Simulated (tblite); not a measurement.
C7H8N (doublet state).
SMILES: `C1N(C)[C@H](C#C)[C]=C1`

Level: GFN2-xTB in tblite, geometry and Hessian alike; calculated harmonic values, unscaled, isolated species. Against measured fundamentals such values can be off by several per cent, at times by over 20. Open shells enter through the occupations alone, without spin polarisation, and single modes of such species can be off by tens of per cent.

Harmonic wavenumbers (cm⁻¹): 43.0, 127.0, 147.4, 211.3, 295.5, 331.0, 342.8, 469.8, 483.7, 598.2, 650.8, 663.7, 722.4, 770.8, 843.1, 927.3, 946.1, 991.4, 1019.4, 1065.6, 1092.9, 1115.6, 1148.5, 1160.3, 1198.8, 1240.5, 1264.4, 1270.6, 1411.2, 1460.7, 1483.5, 1487.3, 1692.2, 2284.8, 2816.5, 2835.8, 2848.8, 2906.6, 2999.7, 3011.6, 3149.9, 3392.6.

A = 3231, B = 1938, C = 1387 MHz; mass 106.066 u (most abundant isotopes); point group C1, symmetry number 1; spin multiplicity 2.

Problem. What is the zero-point energy?

Solution. ½Σν̃ = 27462 cm⁻¹ = 78.52 kcal/mol.

Problem. Give the ideal-gas entropy at 200 K and 1 bar in the rigid-rotor, harmonic-oscillator model (classical rotation).

Solution. Translation 37.94, rotation 26.82, vibration 13.18, spin (R ln 2) 1.38: S = 79.3 cal/(mol K).

Problem. And Cp and H(200 K) − H(0)?

Solution. Cp = 23.43 cal/(mol K), of which vibrations give 15.48 (their classical limit is 42 R = 83.5); H(200 K) − H(0) = 3.06 kcal/mol without the zero-point energy, 1.47 from vibrations.

Problem. What must be added to the electronic energy to get the Gibbs energy at 200 K and 1 bar?

Solution. ZPE + [H(200 K) − H(0)] − T·S = 78.52 + 3.06 − 15.86 = 65.72 kcal/mol.

Problem. Which modes carry the vibrational entropy at 200 K?

Solution. 43.0 cm⁻¹: 4.33; 127.0 cm⁻¹: 2.23; 147.4 cm⁻¹: 1.96; 211.3 cm⁻¹: 1.34; 295.5 cm⁻¹: 0.82; 331.0 cm⁻¹: 0.67 cal/(mol K); the other 36 give 1.82 together.

Hindered rotation and anharmonicity are outside this model. The structure is chiral; the term R ln 2 for an equal mix with its mirror image is left out.

Time and hardware: the GFN2-xTB harmonic vibrations run behind this (16 atoms in its input) took 0.38 s of wall time on one thread of Arm Neoverse V2. The host was shared, so the time is rough.
